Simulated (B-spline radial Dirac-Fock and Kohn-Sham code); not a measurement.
**Form factor and incoherent scattering function of Cm¹⁰⁺**

System: curium as Cm¹⁰⁺, [Xe] 4f14 5d10 5f4 6s2 6p2.

The run's input, task.json:

```json
{"items": [{
  "Z": 96,
  "q": 10,
  "cfg": [[1, 0, 2], [2, 0, 2], [2, 1, 6], [3, 0, 2], [3, 1, 6], [3, 2, 10], [4, 0, 2], [4, 1, 6], [4, 2, 10], [4, 3, 14], [5, 0, 2], [5, 1, 6], [5, 2, 10], [5, 3, 4], [6, 0, 2], [6, 1, 2]],
  "A": 247,
  "rrms": 5.8153,
  "do": ["scatter"],
  "s": [0.0, 0.05, 0.1, 0.15, 0.2, 0.25, 0.3, 0.35, 0.4, 0.45, 0.5, 0.6, 0.7, 0.8, 0.9, 1.0, 1.1, 1.2, 1.4, 1.6, 1.8, 2.0, 2.5, 3.0, 3.5, 4.0, 5.0, 6.0],
  "pz": [0, 0.1, 0.2, 0.3, 0.4, 0.5, 0.6, 0.8, 1.0, 1.2, 1.4, 1.6, 1.8, 2.0, 2.5, 3.0, 4.0, 5.0, 7.0, 10.0, 15.0, 20.0, 30.0, 40.0, 60.0, 100.0],
  "hv_scatter": [1000, 5000, 8047.8, 17479.3, 20000, 100000, 200000, 500000]
}]}
```

Launch: `python xray_run.py task.json out`

These are calculated numbers from a radial finite-basis atomic code; the model is Dirac-Fock densities. f₀ is the Fourier transform of the spherical electron density, S the Waller-Hartree incoherent function, and s = sin θ/λ. The electron scattering factor follows from the Mott-Bethe formula f_e = 0.023934 Å⁻¹·(Z − f₀)/s².

| s (Å⁻¹) | f₀ | S | f_e (Å) |
| --- | --- | --- | --- |
| 0 | 86.000 | 0.000 | – |
| 0.05 | 85.489 | 0.504 | 100.631 |
| 0.1 | 84.004 | 1.909 | 28.712 |
| 0.15 | 81.681 | 3.943 | 15.231 |
| 0.2 | 78.718 | 6.288 | 10.341 |
| 0.25 | 75.335 | 8.685 | 7.914 |
| 0.3 | 71.743 | 10.989 | 6.451 |
| 0.35 | 68.118 | 13.153 | 5.447 |
| 0.4 | 64.591 | 15.189 | 4.698 |
| 0.45 | 61.243 | 17.131 | 4.108 |
| 0.5 | 58.116 | 19.008 | 3.627 |
| 0.6 | 52.562 | 22.623 | 2.888 |
| 0.7 | 47.859 | 26.058 | 2.351 |
| 0.8 | 43.856 | 29.293 | 1.950 |
| 0.9 | 40.409 | 32.328 | 1.643 |
| 1 | 37.396 | 35.164 | 1.403 |
| 1.1 | 34.721 | 37.780 | 1.212 |
| 1.2 | 32.306 | 40.154 | 1.059 |
| 1.4 | 28.057 | 44.196 | 0.830 |
| 1.6 | 24.435 | 47.528 | 0.669 |
| 1.8 | 21.404 | 50.440 | 0.551 |
| 2 | 18.966 | 53.092 | 0.461 |
| 2.5 | 15.050 | 58.944 | 0.310 |
| 3 | 12.881 | 63.742 | 0.221 |
| 3.5 | 11.174 | 67.421 | 0.166 |
| 4 | 9.558 | 70.179 | 0.129 |
| 5 | 6.948 | 74.050 | 0.085 |
| 6 | 5.478 | 76.728 | 0.060 |

f₀ starts at the number of electrons, 86, and has fallen to half at s ≈ 0.82 Å⁻¹. The sum of ⟨r²⟩ over the electrons is 27.98 bohr². For an ion f_e diverges as s goes to zero, because of the net charge.
